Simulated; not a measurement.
Reactions of C$_{2}$H$_{3}$NS, SMILES `N=CC=S`.

Calculated with an electronic-structure code (gas phase, PBE0-D4/def2-TZVP geometries, no zero-point term in ΔE). CCSD(T)/CBS is the MP2 limit (def2-TZVPP, def2-QZVPP) plus CCSD(T) − MP2 in def2-TZVPP, frozen cores. This one scheme is used for every species, atoms too. Functionals use def2-TZVPP. No spin–orbit coupling; open shells (•) take unrestricted orbitals. Spin–orbit coupling would lower the free atoms: a little for C, S. def2 core potentials past Kr. For Sn outer-core shells are correlated without core-valence functions, so the limit isn't a true one: a few kJ/mol of doubt a bond, and 10 to 20 or more in all where bonds break to atoms. One conformer a species, not always the lowest.

```csv
reaction,CCSD/CBS(def2) (kcal/mol),HF/CBS(def2) (kcal/mol),PBE-D4 (kcal/mol),PBE0-D4 (kcal/mol),CCSD(T)/CBS(def2) (kcal/mol)
`N=CC=S` → 2 C• + 3 H• + N• + S•,632.3,429.7,680.7,657.0,649.2
`N=CC=S` → `CN=C=S`,-19.4,-23.0,-25.3,-25.0,-19.3
`N=CC=S` + `[SH][SnH3]` → `N=C[S][SnH3]` + `C=S`,5.0,6.1,3.5,4.7,4.8
`N=CC=S` → `C1=NCS1`,0.5,3.2,-1.9,-3.1,0.7
`N=CC=S` + HCl → `N=CCl` + `C=S`,9.0,6.8,8.4,8.9,9.6
`N=CC=S` → `N=C1CS1`,2.8,5.3,-2.8,-3.0,3.0
`N=CC=S` → `SC1=NC1`,17.9,19.0,14.3,13.7,18.5
`N=CC=S` + `C=C(O)O` → `C=C(O)OC=S` + `C=N`,8.8,6.2,6.3,7.3,8.9
`N=CC=S` + `C[SiH](O)Cl` → `C[SiH](Cl)OC=S` + `C=N`,7.3,3.7,5.4,5.8,7.6
```

Largest T1 diagnostic: 0.016, for `C=S`.

Wall-clock times of runs on species here (2 to 11 atoms): PBE-D4/def2-TZVPP single point (15 runs), 0.25 to 3.5 s each; PBE0-D4/def2-TZVP vibrational analysis (12 runs), 1.5 s to 2.5 min each. They ran on 2 to 4 threads of various AMD EPYC, Arm Neoverse and Intel Xeon processors (where recorded). Some hosts were shared, so the times are rough. The program was a development build.
